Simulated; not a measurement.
Coupled-cluster diagnostics for GeH2MeEt (C3H10Ge).

Geometry of the singlet (PBE-D4/def2-SVP):

Cartesian coordinates in Å:
```
C 2.157 -1.035 0.173
C -0.751 0.125 -0.705
C -2.013 0.904 -0.324
Ge 0.577 -0.014 0.755
H 1.005 1.418 1.199
H -0.081 -0.714 1.983
H 2.898 -1.114 0.993
H 2.642 -0.537 -0.690
H 1.863 -2.059 -0.133
H -1.003 -0.910 -1.021
H -0.239 0.597 -1.571
H -2.734 0.962 -1.166
H -2.545 0.433 0.529
H -1.777 1.946 -0.023
```

Correlated methods freeze 12 core orbitals; core or outer-core shells of Ge are correlated, in sets that lack core-valence functions. Another isomer (singlet) lies 0.41 eV lower at PBE0-D4/def2-TZVP; other spin states weren't run for this one.

(1) Estimate the CCSD(T) correlation energy, the shares of MP2 and (T), T1 and the reference's ⟨S²⟩ for: charge 0, singlet, own geometry in def2-SVP; and the rough time on 4 threads of Arm Neoverse V1 on a shared host.

Answers

(1) 
| state | basis | correlation (eV) | MP2 share (%) | (T) share (%) | T1 | ⟨S²⟩ (pure) | wall time |
| --- | --- | --- | --- | --- | --- | --- | --- |
| charge 0, singlet, own geometry | def2-SVP | -20.502 | 90.1 | 2.8 | 0.008 | 0.00 (0.00) | 14 s |
Customary marks for T1 are 0.02 (closed shells), 0.045 (open shells) and about 0.05 (3d metals). T1 stays under 0.02 throughout.
